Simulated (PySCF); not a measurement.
Ligands exchanged one at a time, Ga OCH3-H. All species are isolated molecules in the gas phase. One relaxed conformer stands for each flexible species; it need not be the lowest. Strings in code marks are SMILES.

The HOMO–LUMO gap from two functionals at the same geometries (B3LYP-D3(BJ)/def2-SVP), both in PySCF: PBE-D3(BJ)/def2-TZVP and ωB97X-D3(BJ)/def2-TZVP. 

```tsv
species	PBE-D3(BJ)/def2-TZVP (eV)	ωB97X-D3(BJ)/def2-TZVP (eV)
0 of 3 OCH3 replaced by H	4.51	11.72
1 of 3 OCH3 replaced by H	4.76	11.44
2 of 3 OCH3 replaced by H (`C[O][GaH2]`)	4.41	11.01
```

Over these rows, drawn at random from the members with no instability flagged (it was tested for open shells, ions and some series alone), PBE minus ωB97X-D3(BJ): mean -6.83 eV, from -7.21 eV to -6.60 eV.
